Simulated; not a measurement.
Reactions of BFH4N2, SMILES `NB(N)F`.

Program: an electronic-structure code. Geometries: PBE0-D4/def2-TZVP. ΔE: electronic, gas phase. CCSD(T)/CBS adds triple-zeta CCSD(T) − MP2 to the extrapolated MP2 energy (def2 sets, frozen cores). This one scheme is used for every species, atoms too. Double bonds are as drawn, so ΔE can hold a change between cis and trans. No spin–orbit coupling; open shells (•) take unrestricted orbitals. Spin–orbit coupling would lower the free atoms: a little for B, F. Bonds to Br, Ga, Ge, Ti are less sure, by a few kJ/mol each and by 10 to 20 or more in all where they break to atoms, as the def2 sets lack core-valence functions. Scalar relativity is left out up to krypton. One conformer a species, not always the lowest.

```
                                                                     reaction  MP2/CBS(def2) (kJ/mol)
                                          `NB(N)F` + `FBF` → `NB(F)F` + `NBF`                     -23
`NB(N)F` + `[OH][Ti]([OH])([OH])[Cl]` → `NB(N)Cl` + `[OH][Ti]([OH])([OH])[F]`                      36
                             `NB(N)F` + `[OH][GeH3]` → `NB(F)[O][GeH3]` + NH₃                     -41
                                      `NB(N)F` + `CCC=O` → `CCB(N)N` + `O=CF`                     127
                      `NB(N)F` + `CC/C=C/[SiH3]` → `NB(F)/C=C/[SiH3]` + `CCN`                     126
                                             `NB(N)F` → B• + F• + 4 H• + 2 N•                    3269
                                              `NB(N)F` + NH₃ → `NB(N)N` + H–F                      61
                                           `NB(N)F` + CH₃SH → `CSB(N)F` + NH₃                      25
            `NB(N)F` + `[F][Ga]([Br])[Br]` → `NB(F)F` + `[NH2][Ga]([Br])[Br]`                     -28
                        `NB(N)F` + `F[SiH]1CC1` → `NBN` + `F[C@H]1C[Si@@H]1F`                     244
```

Problem. Give the CCSD(T)/CBS values in the same order. (Best estimate.)

Solution. The calculation gave: -25, 35, -43, 128, 119, 3195, 65, 28, -27, 235 kJ/mol.

Largest T1 diagnostic: 0.024, for `[OH][Ti]([OH])([OH])[Cl]`.

Wall-clock times of runs on species here (2 to 15 atoms): PBE0-D4/def2-TZVP relaxation (25 runs), 0.76 to 46 s each; PBE0-D4/def2-TZVP vibrational analysis (21 runs), 1.2 s to 3.2 min each. They ran on 2 to 4 threads of various AMD EPYC, Arm Neoverse and Intel Xeon processors (where recorded). Some hosts were shared, so the times are rough. The program was a development build.
